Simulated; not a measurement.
Reactions of C2H7FSeSi, SMILES `C[Si](C)(F)[SeH]`.

Isolated molecules relaxed with PBE0-D4/def2-TZVP; ΔE leaves out vibrations. CCSD(T)/CBS adds triple-zeta CCSD(T) − MP2 to the extrapolated MP2 energy (def2 sets, frozen cores). This one scheme is used for every species. Functionals use def2-TZVPP. Open shells (•) are unrestricted, without spin–orbit coupling. For Br, Ge, Se outer-core shells are correlated without core-valence functions, which leaves a few kJ/mol of doubt a bond. Scalar relativity is left out up to krypton. Each species was taken in one conformer, which may not be the lowest. Close contacts that the SMILES don't draw, and that count in the energies: Br···Al 2.72 Å in `[OH][AlH][CH2]Br`; Se···Al 2.72 Å in `[OH][AlH][CH2][SeH]`.

| reaction | CCSD(T)/CBS(def2) (kcal/mol) |
| --- | --- |
| `C[Si](C)(F)[SeH]` → `[CH3]`• + `C[Si](F)[SeH]`• | 96.8 |
| `C[Si](C)(F)[SeH]` + `[OH][AlH][CH2]Br` → `C[Si](C)(F)Br` + `[OH][AlH][CH2][SeH]` | -14.4 |
| `C[Si](C)(F)[SeH]` + H₂S → `C[Si](C)(F)S` + H₂Se | ? |
| `C[Si](C)(F)[SeH]` + `CNB[SiH3]` → `CN(C)B[SiH3]` + `C[SiH](F)[SeH]` | ? |
| `C[Si](C)(F)[SeH]` + `C[O][Ge][OH]` → `CO[Si](C)(F)[SeH]` + `[CH3][Ge][OH]` | 2.2 |
| `C[Si](C)(F)[SeH]` + `[NH2][GeH]([F])[Cl]` → `C[Si](F)(Cl)[SeH]` + `[CH3][GeH]([NH2])[F]` | -5.7 |
| `C[Si](C)(F)[SeH]` + `[NH2][Ge]([Cl])([Cl])[Cl]` → `[Cl][Ge]([Cl])([Cl])[SeH]` + `C[Si](C)(N)F` | -9.9 |
| `C[Si](C)(F)[SeH]` + HCl → `C[Si](F)(Cl)[SeH]` + CH₄ | ? |
| `C[Si](C)(F)[SeH]` + NH₃ → `C[Si](C)(N)F` + H₂Se | -0.4 |
| `C[Si](C)(F)[SeH]` + `C[SiH](F)F` → `C[SiH](F)[SeH]` + `C[Si](C)(F)F` | -1.4 |

Fill in the missing values. (Estimate.)

The calculation gave: `C[Si](C)(F)[SeH]` + H₂S → `C[Si](C)(F)S` + H₂Se: +1.0 kcal/mol; `C[Si](C)(F)[SeH]` + `CNB[SiH3]` → `CN(C)B[SiH3]` + `C[SiH](F)[SeH]`: +17.6 kcal/mol; `C[Si](C)(F)[SeH]` + HCl → `C[Si](F)(Cl)[SeH]` + CH₄: -25.1 kcal/mol.

Largest T1 diagnostic: 0.015, for `C[O][Ge][OH]`.

Wall-clock times of runs on species here (2 to 15 atoms): PBE0-D4/def2-TZVPP single point (26 runs), 0.2 to 8 s each on 2 to 4 threads, plus one NVIDIA H100 GPU for 2 of the runs; PBE0-D4/def2-TZVP vibrational analysis (21 runs), 1.5 s to 5.4 min each on 2 to 4 threads, plus one NVIDIA H100 GPU for 2 of the runs. They ran on various AMD EPYC, Arm Neoverse and Intel Xeon processors (where recorded). Some hosts and some GPUs were shared with other jobs. The program was a development build.
